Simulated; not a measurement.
`FC(F)(F)[TeH]` + `C=[C]([GeH3])Br` → `C=[C]([GeH3])[TeH]` + `FC(F)(F)Br`  (formal exchange of groups at a Te–C bond)

Calculated with an electronic-structure code (gas phase, PBE0-D4/def2-TZVP geometries, no zero-point term in ΔE). CCSD(T)/CBS is the MP2 limit (def2-TZVPP, def2-QZVPP) plus CCSD(T) − MP2 in def2-TZVPP, frozen cores. Functionals use def2-TZVPP. B3LYP here is the variant with VWN-RPA as its local correlation; programs differ in this. Elements past krypton have def2 core potentials. For Br, Ge, Te outer-core shells are correlated without core-valence functions, which leaves a few kJ/mol of doubt a bond. Scalar relativity is left out up to krypton.

| level | ΔE (kJ/mol) |
| --- | --- |
| PBE-D4 | -4.5 |
| PBE0-D4 | -7.2 |
| B3LYP-D4 | -2.8 |
| ωB97M-V | -4.4 |
| r2SCAN | -5.5 |
| MP2/def2-TZVPP | -13.5 |
| HF/CBS(def2) | -4.4 |
| CCSD/CBS(def2) | -6.6 |

(1) What does CCSD(T)/CBS give? (Estimate.)

Largest T1 diagnostic among the species: 0.012.

Answers

(1) Computed: -7.7 kJ/mol. The listed levels differ from it by 3.2, 0.5, 4.9, 3.3, 2.2, -5.8, 3.3, 1.1 kJ/mol.

In def2-TZVPP, CCSD(T) changes the Hartree–Fock value by −5.0 kJ/mol (the triples alone add −1.1 kJ/mol) and MP2 changes it by −9.7 kJ/mol. The D4 term adds −3.5 kJ/mol with B3LYP and −1.9 kJ/mol with PBE0; it sums over pairs of atoms, weighted by their polarisabilities, and B3LYP, whose exchange is more repulsive, gets the larger term.

CCSD(T)/CBS has its own doubt, a few kJ/mol and more with outer-core shells, so smaller differences from it don't rank the levels.

Wall-clock times of runs on species here (5 to 10 atoms): PBE-D4/def2-TZVPP single point (4 runs), 1 to 3.1 s each; B3LYP-D4/def2-TZVPP single point (4 runs), 1.9 to 6 s each; MP2/def2-QZVPP single point (3 runs), 5.5 to 29 s each; CCSD(T)/def2-TZVPP single point (4 runs), 18 s to 5.1 min each. They ran on 4 threads of Arm Neoverse V1 or Arm Neoverse V2 (where recorded). Some hosts were shared, and the program was a development build.
